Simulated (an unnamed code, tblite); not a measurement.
Species of one formula, C$_{8}$H$_{20}$O$_{4}$V (doublet), each relaxed with PBE-D4/def2-SVP in the unnamed code.

The xTB rows come from tblite. Correlated methods freeze 17 core orbitals; core or outer-core shells of V are correlated, in sets that lack core-valence functions. Single mean-field runs in def2-TZVP are fitted with def2-universal-jkfit.

Other spin states weren't relaxed.

A:

```xyz
33

C     1.223   -0.619   -2.805
C     2.458   -1.104   -2.051
C    -2.082    1.972   -0.409
C    -2.799    1.567   -1.693
C     1.750    1.410    1.699
C     0.827    2.401    2.398
C    -0.820   -2.420    0.827
C    -0.587   -3.232    2.095
O     0.149   -0.256   -1.957
O    -1.478    0.859    0.233
O     1.365    1.195    0.349
O     0.208   -1.456    0.670
V     0.076    0.092   -0.209
H     0.857   -1.415   -3.496
H     1.484    0.259   -3.443
H     3.259   -1.397   -2.759
H     2.852   -0.306   -1.389
H     2.212   -1.982   -1.419
H    -2.799    2.427    0.314
H    -1.311    2.752   -0.624
H    -3.268    2.448   -2.176
H    -2.083    1.110   -2.406
H    -3.594    0.824   -1.478
H     1.763    0.437    2.246
H     2.797    1.793    1.691
H     1.156    2.573    3.444
H     0.826    3.375    1.869
H    -0.214    2.018    2.416
H    -1.816   -1.916    0.867
H    -0.830   -3.091   -0.065
H    -1.373   -4.005    2.215
H     0.400   -3.737    2.058
H    -0.605   -2.575    2.988
```

B:

Cartesian coordinates in Å:
```
C -0.256 1.384 -2.021
C 0.503 2.324 -2.955
C -1.749 1.701 -1.931
C 0.542 -2.672 0.200
C -0.870 -3.046 -0.252
C 0.741 -2.832 1.710
C -1.936 1.059 2.039
C 2.771 1.141 1.669
O 0.334 1.480 -0.721
O 0.838 -1.337 -0.217
O -1.328 0.119 1.183
O 1.474 0.618 1.838
V 0.336 0.206 0.525
H -0.131 0.336 -2.387
H 0.409 3.372 -2.604
H 0.105 2.261 -3.988
H 1.579 2.062 -2.977
H -2.249 1.007 -1.226
H -1.899 2.738 -1.564
H -2.237 1.607 -2.922
H 1.279 -3.324 -0.327
H -1.612 -2.387 0.244
H -1.105 -4.099 0.005
H -0.972 -2.925 -1.348
H 1.755 -2.505 2.013
H -0.002 -2.220 2.265
H 0.609 -3.890 2.014
H -1.207 1.497 2.761
H -2.744 0.563 2.621
H -2.393 1.892 1.457
H 3.517 0.325 1.525
H 3.063 1.713 2.577
H 2.833 1.829 0.793
```

Q: Estimate which lies lowest at each level, and how far above it the others are (eV).

A: 
| level | A | B |
| --- | --- | --- |
| GFN1-xTB | 0.05 | 0.00 |
| GFN2-xTB | 0.07 | 0.00 |
| HF/def2-TZVP | 0.00 | 0.02 |
| PBE-D4/def2-SVP | 0.03 | 0.00 |
| PBE-D4/def2-TZVP | 0.04 | 0.00 |
| r2SCAN-D4/def2-TZVP | 0.07 | 0.00 |
| B97M-V/def2-TZVP | 0.08 | 0.00 |
| PBE0-D4/def2-SVP | 0.03 | 0.00 |
| PBE0-D4/def2-TZVP | 0.05 | 0.00 |
| RPA@PBE/def2-TZVP | 0.10 | 0.00 |
| MP2/def2-TZVP | 0.13 | 0.00 |
Point groups (tolerance 0.1 Å): A not assigned, B not assigned.

Timing (inputs of 33 atoms), wall time on AMD EPYC 7R13: PBE0-D4/def2-TZVP single point in the unnamed code (2 runs), 5.5 to 6 s each on one NVIDIA H100 GPU, with 2 threads; PBE0-D4/def2-SVP single point in the unnamed code (2 runs), 6.5 to 11 s each on one NVIDIA H100 GPU, with 2 threads; MP2/def2-TZVP single point in the unnamed code (2 runs), 8.5 to 11 s each on one NVIDIA H100 GPU, with 2 threads. The times give a sense of scale, and aren't a controlled comparison. The hosts and some GPUs were shared, so the times are rough. The unnamed code was a development build.
